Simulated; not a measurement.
Correlation energies from several functionals, in hartree. Species: Cu+ [Ar] 3d10; Fr+ [Rn]. All-electron calculation, non-relativistic Kohn-Sham, exchange-only LDA, spin-polarised, spherical densities, point nucleus. Program: a radial shooting solver on a logarithmic mesh with Libxc functionals. Every spin shell is full or empty, so the densities are truly spherical. Functionals are evaluated on that one density, not self-consistently.

functional      Cu+      Fr+
PW92        -2.5112  -9.0583
PZ          -2.5066  -9.0690
PBE         -1.3230  -5.3579
LYP         -1.3492  -4.6945
OP (B88)    -1.3048  -4.6077
TPSS        -1.3262  -5.3555
revTPSS     -1.3472  -5.4001
SCAN        -1.3398  -5.3822
Tao-Mo      -1.2607  -5.2396

Run times: of two timed runs behind this, the shorter took 0.23 s of wall time and the longer 0.41 s, on one thread (processor not recorded).
